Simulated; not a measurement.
Results of a calculation; reference values are marked as such.
All-electron atom: the seaborgium ion Sg3+ in [Rn] 5f14 6d3. Level of theory: scalar-relativistic Kohn-Sham, PBE, spin-polarised, spherical densities, point nucleus; open shells are filled with parallel spins first (spin-orbit coupling, left out, can overturn this in heavy ions) (a radial shooting solver on a logarithmic mesh with Libxc functionals).

Radial electron density D(r) = 4 pi r^2 rho(r):

r (bohr)  D(r) (e/bohr)  spin D(r)
0.002147          102.3  -0.000375
0.0025            114.7  -0.000412
0.00291           126.9  -0.000446
0.003388          138.4  -0.000477
0.003944          148.5  -0.000505
0.004592          156.3  -0.000530
0.005303          161.0  -0.000558
0.006173          162.6  -0.000599
0.007187          160.5  -0.000667
0.008367          155.3  -0.000781
0.00974           148.3  -0.000958
0.01134           141.5   -0.00120
0.0132            138.0   -0.00146
0.01537           140.3   -0.00162
0.01789           150.4   -0.00137
0.02083           167.9  -0.000186
0.02425           189.2    0.00275
0.028             207.3    0.00817
0.0326            217.7     0.0178
0.03795           214.5     0.0322
0.04418           199.4     0.0510
0.05143           181.3     0.0714
0.05987           172.4     0.0878
0.0697            180.4     0.0922
0.08115           200.2     0.0774
0.09447           214.9     0.0430
0.11              208.0    0.00160
0.127             181.7    -0.0212
0.1479            152.2   -0.00361
0.1721            143.0     0.0581
0.2004            155.0      0.125
0.2333            164.8      0.138
0.2716            149.6     0.0755
0.3162            112.6    0.00182
0.3681            78.06     0.0259
0.4285            63.23      0.174
0.4988            63.24      0.316
0.5807            62.81      0.276
0.6707            55.27     0.0671
0.7807            43.07     -0.113
0.9089            31.94     0.0183
1.058             23.66      0.540
1.232             17.28       1.26
1.434             11.89       1.84
1.669             7.494       2.05
1.944             4.306       1.83
2.263             2.275       1.36
2.634             1.106      0.836
3.042            0.5080      0.442
3.541            0.1950      0.184
4.123           0.06141     0.0602
4.799           0.01477     0.0147
5.587          0.002536    0.00253
6.505         0.0002938   0.000294

D(r) has 5 maxima, at r = 0.00612, 0.0339, 0.0975, 0.233, 0.536 bohr, and minima at 0.0135, 0.0604, 0.168, 0.457 bohr, inside which lie 1.79, 10.62, 30.25, 63.08 electrons.

The calculation behind this took 0.39 s on one thread (processor not recorded).
